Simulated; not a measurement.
Someone proposes this structure and relaxes it. Ga2H2Cl4, drawn with one terminal H on each Ga (intended: bonds 4 Cl–Ga, 1 Ga–Ga, 2 Ga–H), every atom displaced at random, sigma 0.20 A.

```xyz
8

Ga     1.6829    -0.5642    -0.2246
Ga    -1.3860     0.8638     0.2335
H     -0.1055     1.3452    -0.0867
Cl     2.1758     0.2797     1.4860
Cl     2.3075     0.2079    -1.8849
H      0.2661    -1.5785     0.2367
Cl    -2.4922    -0.1061     1.4888
Cl    -2.4486    -0.4476    -1.2487
```
Charge 0, spin multiplicity 1.

Where does a relaxation with PBE0/def2-TZVP, restricted take it?

After 12 energy evaluations the energy has fallen by 325.7 kJ/mol and it rearranges. Against the start: Newly counted as bonds: Ga1–Ga2 (3.42 → 2.55 Å), Ga1–H3 (2.62 → 1.76 Å), Ga2–H6 (2.95 → 1.76 Å). The end point (D2h) is the hydrogen-bridged isomer Ga2(mu-H)2Cl4, a local minimum.

Final geometry:
```xyz
8

Ga     1.2749     0.0422    -0.0567
Ga    -1.2749    -0.0423     0.0571
H     -0.0445     1.2036    -0.0916
Cl     2.3434     0.2223     1.7647
Cl     2.1844    -0.0696    -1.9677
H      0.0446    -1.2036     0.0929
Cl    -2.1865     0.0693     1.9671
Cl    -2.3413    -0.2217    -1.7657
```

Bonds are judged by distance (1.2 times the sum of covalent radii, 1.32 for bridging hydrogen, 1.5 where pieces are held stiffly; atoms across a flat four-ring of two O, N, S or halogen bridges, and doubly bridged s-block atoms, are not joined).
